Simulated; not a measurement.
**Molecular dynamics of H₁₁C₂NO₄**

The input (input.yaml):

```yaml
accuracy: low
crystal:
  lattice:
    - [5.711335, 0.0, 0.0]
    - [0.0, 5.711335, 0.0]
    - [0.0, 0.0, 5.711335]
  atoms:
    - { symbol: O, position: [0.30947515, 0.80424191, 0.27742092] }
    - { symbol: H, position: [0.39156009, 0.9195376, 0.17817272] }
    - { symbol: H, position: [0.43258175, 0.7059336, 0.34511528] }
    - { symbol: O, position: [0.62691822, 0.45825705, 0.4789258] }
    - { symbol: H, position: [0.77991473, 0.38141945, 0.45203921] }
    - { symbol: H, position: [0.54481087, 0.34576113, 0.58468831] }
    - { symbol: O, position: [0.49588458, 0.18136075, 0.03174091] }
    - { symbol: H, position: [0.6312409, 0.11673089, -0.05825176] }
    - { symbol: H, position: [0.5750338, 0.26494682, 0.1619792] }
    - { symbol: O, position: [0.03297457, 0.22990173, 0.32578779] }
    - { symbol: H, position: [0.08836647, 0.06974156, 0.35491587] }
    - { symbol: H, position: [0.12309327, 0.27760807, 0.18915343] }
    - { symbol: C, position: [0.11699326, 0.59593412, 0.76238898] }
    - { symbol: C, position: [-0.01310439, 0.80900554, 0.79278791] }
    - { symbol: "N", position: [-0.11930215, 0.98094694, 0.81643501] }
    - { symbol: H, position: [0.28697019, 0.60984926, 0.85173719] }
    - { symbol: H, position: [0.02149575, 0.44439778, 0.83629345] }
    - { symbol: H, position: [0.14150863, 0.56117211, 0.57509792] }
basis:
  ecutwfc: 420.0
kpoints:
  mp_grid: { grid: [1, 1, 1] }
hamiltonian:
  xc: pbe
  dispersion: d3bj
scf:
  occupations: { method: fermi_dirac, width: 0.05 }
  lower_state_search: "off"
md:
  timestep: 0.5
  n_steps: 300
  ensemble: nvt_langevin
  temperature: 1500.0
  initial_velocities: maxwell_boltzmann
  seed: 493349
  friction: 0.02
```

Command:

```bash
$ dft run input.yaml --threads 1 --pin off --max-ram 3072MiB --backend cpu --events-out ev --progress --plain --runs-dir out
```

It starts from a partly relaxed structure (largest force component 1.03 eV/Å).

Output, in part (step lines):

```
md step     0: t =     0.00 fs  T =  1416.7 K  F+E_penalty+E_count = -3332.72416956 eV  E_kin = 3.296130 eV  (9 SCF iters)
[... lines left out ...]
```

The steps, from the saved trajectory:

```tsv
time (fs)	T (K)	potential energy less start (eV)
0.0	1417	0.000
5.0	1143	1.388
10.0	990	1.640
15.0	1216	1.364
20.0	1044	2.375
25.0	968	3.006
30.0	902	3.026
35.0	801	3.039
40.0	1273	2.207
45.0	1293	2.602
50.0	1582	2.009
55.0	1365	2.541
60.0	1194	3.024
65.0	1215	2.931
70.0	1555	2.662
75.0	1978	2.278
80.0	1588	2.861
85.0	1798	2.100
90.0	1776	2.196
95.0	1697	2.225
100.0	1371	3.229
105.0	1558	2.377
110.0	1572	2.258
115.0	1701	2.486
120.0	1830	2.322
125.0	1562	2.765
130.0	1235	3.100
135.0	1132	3.089
140.0	1237	2.528
145.0	975	3.049
150.0	1256	2.527
```

All steps were run. A run of 0.15 ps of so small a system gives no equilibrium averages. Limits of this set-up: coarse k mesh, low accuracy level.

Mean squared displacements from the first frame to the last, about the centre of mass: O 0.75 Å², H 1.73 Å², C 0.50 Å², N 1.20 Å².

Last frame:

```xyz
18
Lattice="5.7113 0.0000 0.0000 0.0000 5.7113 0.0000 0.0000 0.0000 5.7113" Properties=species:S:1:pos:R:3
O 1.910 4.741 0.379
H 2.835 4.886 -0.153
H 2.331 4.727 1.247
O 3.451 2.991 2.290
H 3.551 2.066 2.611
H 3.773 2.981 1.378
O 3.878 1.286 -0.210
H 4.199 0.850 -0.978
H 4.454 1.028 0.577
O 1.080 0.787 1.957
H 0.836 1.394 2.706
H 1.878 0.913 1.653
C 0.530 4.225 3.900
C -0.361 5.235 3.423
N -1.170 6.062 3.157
H 1.439 4.120 3.279
H 0.695 4.148 4.947
H -0.100 3.272 3.669
```

Run time: 3.9 min on 1 thread of Arm Neoverse V2 (shared host), peak memory 0.31 GiB.
